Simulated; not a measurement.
**Abstraction of Cl: SiH(CH3)Cl2 + C2H5Si2 → SiH(CH3)Cl + C2H5ClSi2**

Species: SiH(CH3)Cl2 (methyldichlorosilane), singlet; C2H5Si2 `[SiH2]C#C[SiH3]`, doublet; SiH(CH3)Cl, doublet; C2H5ClSi2 `[SiH3]C#C[SiH2]Cl`, singlet. A radical takes Cl: the energy is the difference in strength between two Si–Cl bonds in different surroundings.

Shapes, held fixed at every level: PBE0-D4/def2-TZVP. Programs: an electronic-structure code. Electronic energies: no zero-point or thermal term.

| level | kind | ΔE (kJ/mol) | core time (sum over the molecules) |
| --- | --- | --- | --- |
| HF/def2-TZVPP | Hartree–Fock | +15.7 | – |
| PBE-D4/def2-TZVPP | GGA | +21.9 | 28 s |
| r2SCAN-D4/def2-TZVPP | meta-GGA | +23.5 | 52 s |
| BHLYP-D4/def2-TZVPP | global hybrid | +18.8 | 44 s |
| r2SCAN0-D4/def2-TZVPP | global hybrid | +22.1 | 62 s |
| wB97M-V/def2-TZVPP | range-separated hybrid | +20.6 | 2 min |
| wB97X-V/def2-TZVPP | range-separated hybrid | +18.0 | 92 s |
| B2PLYP/def2-TZVPP | double hybrid | +16.6 | 63 s |

B2PLYP/def2-TZVPP gives ΔE = +16.6 kJ/mol; the levels span +15.7 to +23.5. The median of the levels is +19.7. No measured value is set beside it here. Spin contamination: C2H5Si2 (⟨S²⟩ up to 0.88). Open shells run unrestricted unless RO is named. Core time is wall time times threads, on shared x86 and Arm servers, and rough.

Run times: 34 timed runs behind this (inputs of 7 to 10 atoms) took 2.5 s to 2.7 min of wall time each (median 7.5 s), on 2 to 4 threads of AMD EPYC 7R13 or Arm Neoverse V1 (where recorded), plus one NVIDIA H100 GPU for 2 of the runs. Some hosts and some GPUs were shared, so the times are rough. The program was a development build.
